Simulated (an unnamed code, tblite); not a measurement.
Cost and result up the ladder for Cu(NCMe)(OH) (C2H4CuNO) (9 atoms). Total charge 0; singlet. Geometry: r2SCAN-D4/def2-SVP.

```xyz
9

Cu    0.646    0.647    1.975
N     0.127    0.185    0.330
C    -0.214   -0.126   -0.743
C    -0.635   -0.512   -2.071
H    -0.470    0.317   -2.777
H    -1.706   -0.769   -2.078
H    -0.061   -1.386   -2.418
O     1.171    1.183    3.571
H     1.143    0.461    4.211
```

The unnamed code on 4 threads of Intel Xeon 6975P-C on a shared host; xTB runs through tblite. Times are rough, summed over both states, and most runs start from the orbitals of an earlier one. No level here is sound enough to serve as a yardstick. The other state is a triplet.

The xTB rows come from tblite. HOMO above LUMO, or a gap near zero within one spin, warns that the state may not be the lowest or that an electron is smeared out.

xTB has no spin-polarisation term.

| level | functions | wall time | vertical triplet (eV) | remarks |
| --- | --- | --- | --- | --- |
| GFN2-xTB | 29 | – | 3.93 | – |
| GFN1-xTB | 33 | – | 3.65 | – |
| PBE-D4/def2-TZVP | 193 | 5.5 s | 4.11 | gap within one spin near zero (triplet) |
| r2SCAN-D4/def2-TZVP | 193 | 9.7 s | 4.05 | – |
